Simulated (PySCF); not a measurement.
BrGe, charge +1, singlet, at a GFN2-xTB geometry (a state made from the parent by changing its charge). Base run: B3LYP/6-311G** in PySCF.

Geometry (Å):
```xyz
2

Ge     0.0000     0.0000    -1.1642
Br     0.0000     0.0000     1.0645
```
Charge +1, spin multiplicity 1.
All else is at PySCF's defaults.
Base energy -4650.89581 Eh.

The base run was repeated with changes; each row names its change, and settings that it needs were set with it.

```
change                                     ΔE vs base (µEh)  grid points  electrons on the grid
-----------------------------------------  ----------------  -----------  ---------------------
base                                                    0.0        41064               66.00000
grids.prune = off                                       0.0        78120               66.00000
grids.level = 7                                        -0.1       173512               66.00000
grids.level = 4                                         0.7        60376               66.00000
grids.atom_grid = (30, 110)                            2663         4896               65.99914
grids.atom_grid = (75, 302)                           -15.1        26112               66.00001
grids.atom_grid = (50, 194)                           -76.3        12200               66.00001
grids.becke_scheme = stratmann                          0.8        41064               66.00000
grids.prune = dft.gen_grid.treutler_prune               0.0        41400               66.00000
grids.level = 1                                        62.7        14752               66.00001
grids.level = 5                                         0.1        89472               66.00000
```
